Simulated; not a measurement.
Results of a calculation; reference values are marked as such.
All-electron atom: the indium ion In2+ in [Kr] 4d10 5s1.

Code: a radial shooting solver on a logarithmic mesh with Libxc functionals. Model: Dirac Kohn-Sham, Wu-Cohen GGA, spin-unpolarised, spherical densities, finite nucleus; Fermi nuclear charge, rms radius 4.6156 fm.

Energy parts (eV):
| part | energy |
|---|---|
| total | -160041.939 |
| kinetic | 168156.391 |
| electron-nucleus | -387560.541 |
| Hartree | 63681.562 |
| exchange-correlation | -4319.349 |

Orbitals (lengths in bohr, moments of r in powers of bohr; <r^-3> diverges for s and p1/2; r(max) is where P^2 peaks):
orbital,occ.,eigenvalue (eV),r(max),<r^-3>,<r>
1s1/2,2,-27749.62,0.01922,-,0.02972
2s1/2,2,-4169.123,0.1088,-,0.1281
2p1/2,2,-3890.103,0.08383,-,0.1084
2p3/2,4,-3679.194,0.08826,4020,0.1137
3s1/2,2,-805.6453,0.3158,-,0.3485
3p1/2,2,-692.9218,0.3021,-,0.3395
3p3/2,4,-654.8351,0.3122,739.3,0.3506
3d3/2,4,-455.0966,0.2565,115.3,0.3223
3d5/2,6,-447.2933,0.2594,108.0,0.3259
4s1/2,2,-137.5877,0.7698,-,0.8479
4p1/2,2,-100.7464,0.7991,-,0.9007
4p3/2,4,-94.0682,0.8240,129.5,0.9312
4d3/2,4,-37.0746,0.9248,13.30,1.157
4d5/2,6,-36.1992,0.9349,12.29,1.172
5s1/2,1,-23.6863,2.034,-,2.326
5p1/2,0,-16.5358,2.373,-,2.771
5p3/2,0,-15.9362,2.453,11.68,2.859

The highest occupied level is 5s1/2 at -23.686 eV. Summed over all electrons, <r^2> = 32.25 bohr^2, which gives a Langevin (diamagnetic) susceptibility term of -25.5 x 10^-6 cm^3/mol. The density falls to 0.001 e/bohr^3 at r = 3.55 bohr.

Run time: the run behind this needed 0.13 s of wall time on one thread (processor not recorded).
